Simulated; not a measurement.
Series SivinylX3: B3LYP-D4/6-31G single points on relaxed structures, gas phase. Binding counts from free atoms in the multiplicity of their measured ground term, without zero-point energy. The structures are stationary points that may keep the symmetry of their start.

Q: Estimate the order by HOMO (eV), lowest first.
A. Si(vinyl)(NHEt)3 (C8H21N3Si) (singlet)
B. Si(vinyl)(NCO)3 (C5H3N3O3Si) (singlet)
C. Si(vinyl)(OMe)3 (C5H12O3Si) (singlet)

A: B (-8.22), C (-7.32), A (-5.78).

In full:

| species | atoms | state | geometry | HOMO (eV) | LUMO (eV) | gap (eV) | binding per atom (eV) | point group (within 0.1 Å) |
| --- | --- | --- | --- | --- | --- | --- | --- | --- |
| Si(vinyl)(NCO)3 (C5H3N3O3Si) | 15 | singlet | PBE-D4/def2-SVP | -8.22 | -1.32 | 6.89 | 4.77 | – |
| Si(vinyl)(OMe)3 (C5H12O3Si) | 21 | singlet | PBE-D4/def2-SVP | -7.32 | -0.43 | 6.90 | 3.99 | – |
| Si(vinyl)(NHEt)3 (C8H21N3Si) | 33 | singlet | r2SCAN-D4/def2-SVP | -5.78 | 0.09 | 5.87 | 3.97 | – |

The gap (eV) runs from 5.87 (Si(vinyl)(NHEt)3) to 6.90 (Si(vinyl)(OMe)3).

Run times: 9 of the runs behind this (inputs of 15 to 33 atoms) took 3.6 s to 4.8 min of wall time each (median 17 s), on 2 to 4 threads of AMD EPYC 7R13 or Intel Xeon at 2.5 GHz, plus one NVIDIA H100 GPU for 5 of the runs. The hosts and some GPUs were shared, and the program was a development build.
